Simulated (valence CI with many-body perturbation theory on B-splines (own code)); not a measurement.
# Which ion has this spectrum?

A relativistic CI+MBPT calculation for an atom or ion with 13 electrons gives these levels (eV):

| J | Parity | E | g |
| --- | --- | --- | --- |
| 1/2 | odd | 0.0 | 0.64 |
| 1/2 | even | 215.7 | 2.05 |
| 3/2 | odd | 753.2 | 1.31 |
| 3/2 | even | 930.6 | 1.61 |
| 5/2 | even | 953.2 | 1.32 |
| 3/2 | even | 975.9 | 0.97 |
| 1/2 | even | 990.2 | 1.28 |
| 3/2 | even | 1039.4 | 0.83 |
| 3/2 | odd | 1181.1 | 0.77 |
| 5/2 | even | 1190.2 | 1.19 |
| 3/2 | odd | 1198.4 | 1.00 |
| 5/2 | odd | 1207.8 | 1.01 |
| 1/2 | odd | 1241.1 | 0.41 |
| 3/2 | odd | 1252.9 | 1.26 |

The energies are calculated, and their last digits are not significant.

Problem. Which is it?
A. Ac76+
B. Rn73+
C. At72+
D. Ra75+

Solution. B. Rn73+, ground level (3s^2 3p1/2) J=1/2.

The run behind this needed 94 s on one thread of Arm Neoverse V1. The host was shared with other jobs.
